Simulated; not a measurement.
Polarisabilities and homonuclear dispersion coefficients (atomic units). Method: scalar-relativistic Kohn-Sham, LDA (Slater exchange, Perdew-Wang correlation), spin-polarised, spherical densities, finite nucleus; open shells are filled with parallel spins first (spin-orbit coupling, left out, can overturn this in heavy ions); Fermi nuclear charge, rms radius of each element as measured or else 0.836 A^(1/3) + 0.57 fm; computed with a radial shooting solver on a logarithmic mesh with Libxc functionals. Response by self-consistent Sternheimer equations with the Hartree and adiabatic LDA kernel, the relativistic mass of each level held fixed and spin-orbit coupling left out. For heavy and open-shell atoms this level of theory can miss by tens of per cent. "Uncoupled" leaves out the induced potential. Quadrupole and octupole values are given only where no p, d or f shell is open.

species      configuration  alpha1 (bohr^3)  alpha1, uncoupled     C6  recommended alpha1
Np        [Rn] 5f4 6d1 7s2            139.7              276.5      -          151 +/- 20
Hf+      [Xe] 4f14 5d1 6s2            48.97              90.99  480.7                   -
As2+     [Ar] 3d10 4s2 4p1            9.827              16.03  42.89                   -
Bk            [Rn] 5f9 7s2            123.8              236.2   1816          125 +/- 25
Zr            [Kr] 4d2 5s2            111.4              227.4   1512          112 +/- 13
In       [Kr] 4d10 5s2 5p1            73.22              104.7  733.2            65 +/- 4
Pt+          [Xe] 4f14 5d9            16.13              27.78  121.6                   -

Recommended values: Schwerdtfeger and Nagle, table of static dipole polarisabilities (2023 update), measured or computed.

Run times: 7 timed runs behind this needed 1.1 to 3.8 s of wall time each (median 2.6 s), on one thread (processor not recorded).
